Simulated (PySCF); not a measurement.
**[V(CN)6]2-: axial bond length varied**

The complex [V(CN)6]2- (charge -2) contains V(IV), shell d1. The structure is a model geometry with rigid ligands and bond lengths from ionic radii, not a minimum; coordination octahedral, point group Oh, metal–donor distances 1.98 Å.

The d shell alone is too small an active space for [V(CN)6]2- (an active orbital has only 0.61 squared overlap with the free ion's shell): its levels, fitted parameters, g values and moments show what this model gives and aren't sound predictions.

```
13

V     0.0000    0.0000    0.0000
C     0.0000    0.0000    1.9800
N     0.0000    0.0000    3.1450
C     0.0000    0.0000   -1.9800
N     0.0000    0.0000   -3.1450
C     1.9800    0.0000    0.0000
N     3.1450    0.0000    0.0000
C    -1.9800    0.0000    0.0000
N    -3.1450    0.0000    0.0000
C     0.0000    1.9800    0.0000
N     0.0000    3.1450    0.0000
C     0.0000   -1.9800    0.0000
N     0.0000   -3.1450    0.0000
```

Method (PySCF 2.14, density fitting): CASSCF(1,5) with orbitals averaged over all microstates of the shell, strongly contracted NEVPT2 on the averaged canonical orbitals; basis x2c-TZVPall on the metal, x2c-SVPall elsewhere; spin-free X2C; IEF-PCM water; spin-orbit coupling by state interaction with the mean-field operator over all roots.

The two bonds along z are scaled, the others stay.

```
axial bond length  group           ground  next state (NEVPT2) / cm⁻¹  orbital energies above the lowest (NEVPT2 fit) / cm⁻¹  μeff(300 K) / μB
          1.782 Å    D4h  2Eg (from 2T2g)        2B2g (from 2T2g) 701                                    0 0 701 42125 54109              1.79
          1.881 Å    D4h  2Eg (from 2T2g)        2B2g (from 2T2g) 196                                    0 0 196 41624 47516              1.80
          1.980 Å     Oh             2T2g                   2Eg 41547                                      0 0 0 41547 41547              1.80
          2.178 Å    D4h  2Eg (from 2T2g)        2B2g (from 2T2g) 132                                    0 0 132 31559 42105              1.79
          2.376 Å    D4h  2Eg (from 2T2g)        2B2g (from 2T2g) 622                                    0 0 622 23929 43120              1.77
```

At 1.782 Å, 1.881 Å, 1.980 Å, 2.178 Å, 2.376 Å the ground state is orbitally degenerate, so the regular structure would distort there (Jahn–Teller).

At 1.881 Å, 2.178 Å the next state lies within 300 cm⁻¹, which doesn't decide their order.

Charge-transfer states lie outside this active space and may come lower than some of these levels. NEVPT2 lifts 2Eg from 36166 to 41547 cm⁻¹; on the d shell alone it tends to overshoot states that fill the eg-type orbitals. NEVPT2 on the d shell alone tends to put d–d bands too high for such charged or covalently bound ions.

Time and hardware: 5 timed runs behind this (inputs of 13 atoms) needed 39 to 47 s of wall time each (median 44 s), on one thread of Arm Neoverse N1. The hosts were shared with other jobs, which can slow a run.
